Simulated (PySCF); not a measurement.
Isomers of C5H13FSi2, mass 148.054 u with the commonest isotopes. Method: PBE0/pcSseg-1 in PySCF (dipole) on a GFN2-xTB geometry, gas phase. One conformer each, none proved a minimum here; rigid rotors.

Problem. Order these by radius of gyration √(Σ m r²/M), smallest first.
A. `[CH3:1][CH2:2][SiH2:3][CH2:4]/[C:5]([SiH3:6])=[CH:7]/[F:8]` with C1–C2–Si3–C4 64°, C2–Si3–C4–C5 59°, Si3–C4–C5–Si6 77°
B. `[CH2:1]=[C:2]([CH3:3])[SiH2:4][C@@H:5]([F:6])[CH2:7][SiH3:8]` with C1–C2–Si4–C5 -108°, C2–Si4–C5–F6 -74°, Si4–C5–C7–Si8 72°
C. `[CH3:1][C@@H:2]([F:3])/[CH:4]=[CH:5]\[CH:6]([SiH3:7])[SiH3:8]` with C1–C2–C4–C5 89°, C4–C5–C6–Si7 -122°
D. `[CH2:1]=[CH:2][C:3]([SiH3:4])([SiH3:5])[CH2:6][CH2:7][F:8]` with C1–C2–C3–Si4 91°, C2–C3–C6–C7 66°, C3–C6–C7–F8 75°

Solution. D (2.125 Å), B (2.269 Å), A (2.355 Å), C (2.492 Å).

Problem. Order these by out-of-plane moment Σ m c² = (Ia + Ib − Ic)/2, smallest first.
A. `[CH2:1]=[CH:2][C:3]([SiH3:4])([SiH3:5])[CH2:6][CH2:7][F:8]` with C1–C2–C3–Si4 91°, C2–C3–C6–C7 66°, C3–C6–C7–F8 75°
B. `[CH3:1][CH2:2][SiH2:3][CH2:4]/[C:5]([SiH3:6])=[CH:7]/[F:8]` with C1–C2–Si3–C4 64°, C2–Si3–C4–C5 59°, Si3–C4–C5–Si6 77°
C. `[CH2:1]=[C:2]([CH3:3])[SiH2:4][C@@H:5]([F:6])[CH2:7][SiH3:8]` with C1–C2–Si4–C5 -108°, C2–Si4–C5–F6 -74°, Si4–C5–C7–Si8 72°
D. `[CH3:1][C@@H:2]([F:3])/[CH:4]=[CH:5]\[CH:6]([SiH3:7])[SiH3:8]` with C1–C2–C4–C5 89°, C4–C5–C6–Si7 -122°

Solution. D (51.49 u·Å²), B (59.73 u·Å²), C (86.36 u·Å²), A (140.69 u·Å²).

Problem. Order these by dipole moment, smallest first.
A. `[CH3:1][CH2:2][SiH2:3][CH2:4]/[C:5]([SiH3:6])=[CH:7]/[F:8]` with C1–C2–Si3–C4 64°, C2–Si3–C4–C5 59°, Si3–C4–C5–Si6 77°
B. `[CH2:1]=[CH:2][C:3]([SiH3:4])([SiH3:5])[CH2:6][CH2:7][F:8]` with C1–C2–C3–Si4 91°, C2–C3–C6–C7 66°, C3–C6–C7–F8 75°
C. `[CH2:1]=[C:2]([CH3:3])[SiH2:4][C@@H:5]([F:6])[CH2:7][SiH3:8]` with C1–C2–Si4–C5 -108°, C2–Si4–C5–F6 -74°, Si4–C5–C7–Si8 72°
D. `[CH3:1][C@@H:2]([F:3])/[CH:4]=[CH:5]\[CH:6]([SiH3:7])[SiH3:8]` with C1–C2–C4–C5 89°, C4–C5–C6–Si7 -122°

Solution. C (1.17 D), A (1.63 D), D (1.78 D), B (1.95 D).

| SMILES | point group | Ia (u·Å²) | Ib (u·Å²) | Ic (u·Å²) | κ | μa (D) | μb (D) | μc (D) |
| --- | --- | --- | --- | --- | --- | --- | --- | --- |
| CC[SiH2]C/C([SiH3])=C/F | C1 | 281.78 | 599.21 | 761.53 | -0.68 | 1.46 | 0.04 | 0.71 |
| C=C(C)[SiH2][C@@H](F)C[SiH3] | C1 | 309.26 | 539.16 | 675.70 | -0.57 | 0.27 | 1.14 | 0.02 |
| C[C@@H](F)/C=C\C([SiH3])[SiH3] | C1 | 261.51 | 709.16 | 867.69 | -0.81 | 1.39 | 1.01 | 0.44 |
| C=CC([SiH3])([SiH3])CCF | C1 | 303.26 | 505.80 | 527.67 | -0.88 | 0.42 | 0.51 | 1.84 |

Cost: 4 timed runs behind this (PBE0/pcSseg-1 NMR shielding; inputs of 21 atoms) needed 59 to 99 s of wall time each, on one thread of various Arm Neoverse and Intel Xeon processors. The hosts were shared, so the times are rough.
